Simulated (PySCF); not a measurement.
The aim was a calculation of C6H12O2Si (SMILES C=CC(=O)O[Si](C)(C)C), singlet, at a GFN2-xTB geometry with MN15/STO-3G run with PySCF.

Here is a job for PySCF.
```python
from pyscf import gto, scf, dft

mol = gto.M(
    atom='''
C     3.293177   -0.047959   -0.298071
C     2.599550   -0.641589    0.662060
C     1.122965   -0.589806    0.750703
O     0.499040   -1.133956    1.629472
O     0.547676    0.105490   -0.218220
Si   -1.113436    0.334790   -0.372732
C    -1.166701    1.397374   -1.946118
C    -1.770836    1.265223    1.150148
C    -1.968019   -1.347889   -0.607937
H     2.797114    0.511470   -1.073936
H     4.368206   -0.100308   -0.340836
H     3.070904   -1.208630    1.452009
H    -2.191842    1.644183   -2.197982
H    -0.624776    2.329221   -1.819520
H    -0.734255    0.878379   -2.795638
H    -1.620049    0.677121    2.050820
H    -2.832078    1.474892    1.063439
H    -1.256969    2.213451    1.286655
H    -1.565797   -1.879207   -1.466860
H    -3.036634   -1.235935   -0.760389
H    -1.820258   -1.976095    0.265753
''',
    basis='sto-3g',
    charge=0,
    spin=0,
    verbose=4,
)

mf = dft.RKS(mol)
mf0 = mf
mf = mf0.density_fit(auxbasis='def2-universal-jkfit')
mf0.xc = 'mn15'
mf.kernel()
mf.analyze()
```

The log (banner, timings and long lists left out):

```
PySCF version 2.14.0

[INPUT] verbose = 4
[INPUT] num. atoms = 21
[INPUT] num. electrons = 78
[INPUT] charge = 0
[INPUT] spin (= nelec alpha-beta = 2S) = 0
[INPUT] symmetry False subgroup None
[INPUT] Mole.unit = angstrom
[INPUT] Symbol           X                Y                Z      unit          X                Y                Z       unit  Magmom
[...]
nuclear repulsion = 547.263530311184
number of shells = 41
number of NR pGTOs = 183
number of NR cGTOs = 61
basis = sto-3g
ecp = {}

******** <class 'pyscf.df.df_jk.DFRKS'> ********
method = DFRKS
initial guess = minao
damping factor = 0
level_shift factor = 0
DIIS = <class 'pyscf.scf.diis.CDIIS'>
diis_start_cycle = 1
diis_space = 8
diis_damp = 0
SCF conv_tol = 1e-09
SCF conv_tol_grad = None
SCF max_cycles = 50
direct_scf = False
XC library pyscf.dft.libxc version 7.1.2
    S. Lehtola, C. Steigemann, M. J. T. Oliveira, and M. A. L. Marques,  SoftwareX 7, 1–5 (2018)
XC functionals = LDA,VWN
    P. A. M. Dirac,  Math. Proc. Cambridge Philos. Soc. 26, 376 (1930)
    F. Bloch,  Z. Phys. 57, 545 (1929)
    S. H. Vosko, L. Wilk, and M. Nusair,  Can. J. Phys. 58, 1200 (1980)
radial grids:
    Treutler-Ahlrichs [JCP 102, 346 (1995); DOI:10.1063/1.469408] (M4) radial grids

becke partition: Becke, JCP 88, 2547 (1988); DOI:10.1063/1.454033
pruning grids: <function nwchem_prune>
grids dens level: 3
symmetrized grids: False
atomic radii adjust function: <function treutler_atomic_radii_adjust>
small_rho_cutoff = 0
Set gradient conv threshold to 3.16228e-05
Initial guess from minao.
tot grids = 249752
init E= -663.813343227705
[...]
cycle= 1 E= -662.809119867643  delta_E=    1  |g|= 0.926  |ddm|= 5.83
[...]
cycle= 2 E= -660.23726319819  delta_E= 2.57  |g|= 2.51  |ddm|= 4.44
[...]
cycle= 3 E= -662.703770582728  delta_E= -2.47  |g|= 1.05  |ddm|= 4.05
[...]
cycle= 4 E= -663.062547075098  delta_E= -0.359  |g|= 0.266  |ddm|= 1.52
[...]
cycle= 5 E= -663.069485069442  delta_E= -0.00694  |g|= 0.23  |ddm|= 0.63
[...]
cycle= 6 E= -663.084690831075  delta_E= -0.0152  |g|= 0.00972  |ddm|= 0.272
[...]
cycle= 7 E= -663.08472212946  delta_E= -3.13e-05  |g|= 0.00401  |ddm|= 0.0244
[...]
cycle= 8 E= -663.084728686453  delta_E= -6.56e-06  |g|= 0.000766  |ddm|= 0.00749
[...]
cycle= 9 E= -663.084728834687  delta_E= -1.48e-07  |g|= 0.000323  |ddm|= 0.00127
[...]
cycle= 10 E= -663.084728854795  delta_E= -2.01e-08  |g|= 0.000212  |ddm|= 0.000653
[...]
cycle= 11 E= -663.084728869022  delta_E= -1.42e-08  |g|= 3.56e-05  |ddm|= 0.000286
[...]
cycle= 12 E= -663.084728869421  delta_E= -3.99e-10  |g|= 1.61e-06  |ddm|= 4.99e-05
[...]
Extra cycle  E= -663.084728869422  delta_E= -4.55e-13  |g|= 3.74e-06  |ddm|= 7e-06
converged SCF energy = -663.084728869422
**** SCF Summaries ****
Total Energy =                        -663.084728869421951
Nuclear Repulsion Energy =             547.263530311183558
One-electron Energy =                -2006.397530260398753
Two-electron Energy =                  796.049271079793357
Two-electron Coulomb Energy =          866.930098847616250
DFT Exchange-Correlation Energy =      -70.880827767822936
HOMO-LUMO gap [eV] =                     3.085987894669343
**** MO energy ****
[...]
 ** Mulliken pop on meta-lowdin orthogonal AOs  **
 ** Mulliken pop  **
 ** Mulliken atomic charges  **
charge of    0C =     -0.12116
charge of    1C =     -0.09066
charge of    2C =      0.10133
charge of    3O =     -0.18241
charge of    4O =     -0.19982
charge of    5Si =      0.68652
charge of    6C =     -0.33099
charge of    7C =     -0.32995
charge of    8C =     -0.32996
charge of    9H =      0.07264
charge of   10H =      0.06724
charge of   11H =      0.07102
charge of   12H =      0.06222
charge of   13H =      0.06445
charge of   14H =      0.06445
charge of   15H =      0.07004
charge of   16H =      0.06377
charge of   17H =      0.06374
charge of   18H =      0.06374
charge of   19H =      0.06377
charge of   20H =      0.07004
Dipole moment(X, Y, Z, Debye): -0.70976,  0.94727, -1.32840
```

Diagnose this run.

xc was set on the first object after density_fit() had made a second one. The run ends without an error, but with the wrong result: -663.08473 Eh against -664.61522 Eh for MN15 without density fitting (960.4 kcal/mol). Signs: functional in use LDA,VWN in place of mn15. Mend: set xc ahead of density_fit(), or drop density fitting and set xc on the one object that is run, as here:
```diff
 mf = dft.RKS(mol)
-mf0 = mf
-mf = mf0.density_fit(auxbasis='def2-universal-jkfit')
-mf0.xc = 'mn15'
+mf.xc = 'mn15'
 mf.kernel()
```
